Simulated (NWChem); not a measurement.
InNH₄Cl₂; SMILES of its parts N.[Cl][InH][Cl]

```xyz
8

In    -0.1377     0.0004     0.5082
H     -0.7666    -0.0007     2.1012
Cl     0.7869     1.9683    -0.4594
Cl     0.7887    -1.9674    -0.4585
N     -1.8612    -0.0031    -1.0556
H     -1.7069     0.8235    -1.6366
H     -2.8311    -0.0048    -0.7408
H     -1.7030    -0.8311    -1.6335
```
Atoms are numbered in this order, from 1.

All runs: NWChem. All runs use the structure optimised with PBE0/def2-SVP. def2 effective core potentials on In; no spin-orbit coupling. Total energies compare along this basis series because the functional is fixed.

```
level           basis functions  energy (Ha)  highest occupied level (eV)  orbital gap (eV)  dipole (D)
--------------  ---------------  -----------  ---------------------------  ----------------  ----------
PBE/def2-SVP                 96   -1167.0290                        -6.55              5.15        5.79
PBE/def2-SVPD               138   -1167.0544                   (withheld)        (withheld)        5.74
PBE/def2-TZVP               179   -1167.4275                        -6.85              5.12        5.72
PBE/def2-TZVPP              221   -1167.4302                        -6.86              5.13        5.69
```

Problem. Fill in the missing entries.

Solution. 
- PBE/def2-SVPD, highest occupied level (eV): -6.98
- PBE/def2-SVPD, orbital gap (eV): 5.07
